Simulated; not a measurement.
Reactions of CH₉NOSi₂, SMILES `C[SiH2]N[SiH2]O`.

Computed with an electronic-structure code on PBE0-D4/def2-TZVP structures; ΔE is electronic, products minus reactants. CBS: MP2 limit from def2 TZ/QZ plus the TZ coupled-cluster correction, frozen cores. This one scheme is used for every species. For Ga, Ge outer-core shells are correlated without core-valence functions, which leaves a few kJ/mol of doubt a bond. Scalar relativity is left out up to krypton. One conformer a species, not always the lowest.

Task: Order these by ΔE at CCSD(T)/CBS, lowest first. (Estimate.)
A. `C[SiH2]N[SiH2]O` + `CSC` → `CSC[SiH2]O` + `C[SiH2]N`
B. `C[SiH2]N[SiH2]O` + H₂ → silanol + `C[SiH2]N`
C. `C[SiH2]N[SiH2]O` + `O[BH][GaH2]` → `C[SiH2][GaH2]` + `OBN[SiH2]O`
D. `C[SiH2]N[SiH2]O` + `[OH][GeH]([OH])[Cl]` → `C[O][GeH]([OH])[Cl]` + `O[SiH2]N[SiH3]`
E. `C[SiH2]N[SiH2]O` + `CBC=S` → `O[SiH2]C=S` + `CBN[SiH2]C`
F. `C[SiH2]N[SiH2]O` + `[AlH2][B]([SiH3])[SiH3]` → `O[SiH2]N[SiH2][AlH2]` + `CB([SiH3])[SiH3]`

Result: C (-0.85 eV), E (-0.48 eV), F (+0.09 eV), B (+0.66 eV), A (+0.78 eV), D (+1.07 eV).

Largest T1 diagnostic: 0.019, for `CBC=S`.

Wall-clock times of runs on species here: PBE0-D4/def2-TZVP vibrational analysis (14 runs), 0.15 s to 3.6 min each. They ran on 2 to 4 threads of various AMD EPYC, Arm Neoverse and Intel Xeon processors (where recorded), plus one NVIDIA H100 GPU for one of the runs. Some shared hosts and GPUs; development build.
